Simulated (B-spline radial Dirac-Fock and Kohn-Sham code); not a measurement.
**The Os-like isoelectronic sequence (76 electrons), Z = 99 to 110**

These are calculated numbers from a radial finite-basis atomic code; the model is multi-electron Dirac-Fock with separately optimised hole states, Breit and Lamb-shift corrections added in first order. Binding energies in eV, tabulated ground configurations ([Xe] 4f14 5d8 throughout). Correlation and solid-state effects are left out.

```tsv
ion	3s	4p1/2	4f5/2	4f7/2	outermost level	NIST ionisation energy
Es²³⁺	7565.8	2258.1	1126.5	1109.3	646.2 (5d)	638 ± 4
Fm²⁴⁺	7835.6	2366.1	1195.4	1177.1	689.0 (5d)	680 ± 4
Md²⁵⁺	8112.8	2477.2	1266.1	1246.6	733.0 (5d)	723 ± 4
No²⁶⁺	8397.5	2591.5	1338.5	1317.8	778.1 (5d)	768 ± 4
Lr²⁷⁺	8689.5	2709.1	1412.6	1390.7	824.5 (5d)	814 ± 4
Rf²⁸⁺	8989.7	2830.0	1488.5	1465.3	871.9 (5d)	860 ± 4
Db²⁹⁺	9297.9	2954.4	1566.1	1541.5	920.6 (5d)	908 ± 4
Sg³⁰⁺	9614.5	3082.3	1645.5	1619.4	970.4 (5d)	958 ± 4
Bh³¹⁺	9939.6	3213.8	1726.5	1699.0	1021.3 (5d)	1008 ± 4
Hs³²⁺	10273.8	3349.0	1809.3	1780.3	1073.5 (5d)	1060 ± 4
Mt³³⁺	?	?	?	?	?	?
Ds³⁴⁺	10968.5	3630.9	1980.1	1947.7	1181.2 (5d)	1165 ± 5
```

Question: Fill in the row of Mt³³⁺.

Answer: 3s 10616.4, 4p1/2 3488.0, 4f5/2 1893.9, 4f7/2 1863.2, outermost 1126.7 (5d), NIST 1112 ± 5 eV.

NIST's values are for the lowest levels; a dash marks a value that is missing or belongs to another shell. Their kind here: theoretical. Where a p, d or f shell is open in either ion the computed value averages over both j values and all terms, while the table refers to the lowest levels; that difference holds spin-orbit splitting (largest in heavy or highly charged ions), term energies where several electrons share open shells, and correlation, and it can reach 10 % or more.
